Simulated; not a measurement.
One start relaxed at several levels (unnamed code in def2-TZVP; PBE unrestricted, r2SCAN unrestricted, B3LYP (VWN5) unrestricted, PBE0 unrestricted): Al(Me)F2, multiplicity 1.

```xyz
7

Al     0.8276     0.6342     0.0288
C     -0.7162    -0.5963    -0.0350
H     -0.5201    -1.4366    -0.6789
H     -1.6568    -0.0543    -0.4380
H     -0.9862    -0.9490     0.9881
F      0.7460     2.1942    -0.4828
F      2.3057     0.2079     0.6179
```
Charge 0, spin multiplicity 1.

Bonds are judged by distance (1.2 times the sum of covalent radii, 1.32 for bridging hydrogen, 1.5 where pieces are held stiffly; atoms across a flat four-ring of two O, N, S or halogen bridges, and doubly bridged s-block atoms, are not joined).

```
level                                                        first stationary point  lowering from it (kcal/mol)              final structure  point group  Al–C bonds (Å)  Al–F bonds (Å)   C–H bonds (Å)  lowest mode (cm⁻¹)  rough cost (core-s, shared machine)
------------  ---------------------------------------------------------------------  ---------------------------  ---------------------------  -----------  --------------  --------------  --------------  ------------------  -----------------------------------
PBE           very flat minimum (lowest mode 19 cm⁻¹; its symmetry is not resolved)                          0.0  same bonds, trigonal planar           Cs           1.938           1.663  1.098 to 1.100                  19                                  200
r2SCAN        very flat minimum (lowest mode 11 cm⁻¹; its symmetry is not resolved)                          0.0  same bonds, trigonal planar           Cs           1.925           1.646  1.091 to 1.094                  11                                  200
B3LYP (VWN5)  very flat minimum (lowest mode 15 cm⁻¹; its symmetry is not resolved)                          0.0  same bonds, trigonal planar           Cs           1.933           1.650  1.091 to 1.093                  15                                  200
PBE0                                                                        minimum                          0.0  same bonds, trigonal planar           Cs           1.926           1.644  1.091 to 1.094                  23                                  200
```

No other multiplicity that converged ends lower. At the end point <S²> = 0.00.
